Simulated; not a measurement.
Reactions of GeH$_{4}$Se (`[GeH3][SeH]`).

Computed with an electronic-structure code on PBE0-D4/def2-TZVP structures; ΔE is electronic, products minus reactants. CCSD(T)/CBS adds triple-zeta CCSD(T) − MP2 to the extrapolated MP2 energy (def2 sets, frozen cores). This one scheme is used for every species, atoms too. Double bonds are as drawn, so ΔE can hold a change between cis and trans. Functionals use def2-TZVPP. Open shells (•) are unrestricted, without spin–orbit coupling. def2 core potentials past Kr. For Ge, Se, Te outer-core shells are correlated without core-valence functions, so the limit isn't a true one: a few kJ/mol of doubt a bond, and 10 to 20 or more in all where bonds break to atoms. Scalar relativity is left out up to krypton. Each species was taken in one conformer, which may not be the lowest.

| reaction | ωB97M-V (kcal/mol) | CCSD(T)/CBS(def2) (kcal/mol) |
| --- | --- | --- |
| `[GeH3][SeH]` + `C/C(O)=C/CCl` → `C/C(O)=C\[SeH]` + `Cl[CH2][GeH3]` | 22.9 | 22.2 |
| `[GeH3][SeH]` + `BCOC` → `B[CH2][GeH2][SeH]` + CH₃OH | -20.7 | -23.3 |
| `[GeH3][SeH]` + H• → `[GeH2][SeH]`• + H₂ | -23.3 | -22.0 |
| `[GeH3][SeH]` + `N[SiH2]C=O` → `N[SiH2]C(=O)[SeH]` + GeH₄ | 9.3 | 8.7 |
| `[GeH3][SeH]` + `C[N]([SiH3])[GeH3]` → `[GeH3][Se][GeH3]` + `CN[SiH3]` | -13.1 | -12.7 |
| `[GeH3][SeH]` + BH₃ → `B[SeH]` + GeH₄ | -10.3 | -10.9 |
| `[GeH3][SeH]` + `CSS` → `CS[S][GeH3]` + H₂Se | 2.2 | 1.8 |
| `[GeH3][SeH]` + `C=COC` → `CO/C=C\[SeH]` + GeH₄ | 25.1 | 25.0 |
| `[GeH3][SeH]` + `CC(F)[TeH]` → `CC([SeH])[TeH]` + `[F][GeH3]` | -7.8 | -10.2 |
| `[GeH3][SeH]` + `C=CS[Si](O)(O)O` → `C=C[Se][GeH3]` + `O[Si](O)(O)S` | -0.4 | -1.2 |

Largest T1 diagnostic: 0.014, for `N[SiH2]C(=O)[SeH]`.

Wall-clock times of runs on species here (2 to 13 atoms): PBE0-D4/def2-TZVPP single point (28 runs), 0.05 to 20 s each on 2 to 4 threads, plus one NVIDIA H100 GPU for 2 of the runs; PBE0-D4/def2-TZVP vibrational analysis (23 runs), 0.15 s to 9.5 min each on 2 to 4 threads. They ran on various AMD EPYC, Arm Neoverse and Intel Xeon processors (where recorded). Some hosts and some GPUs were shared, and the program was a development build.
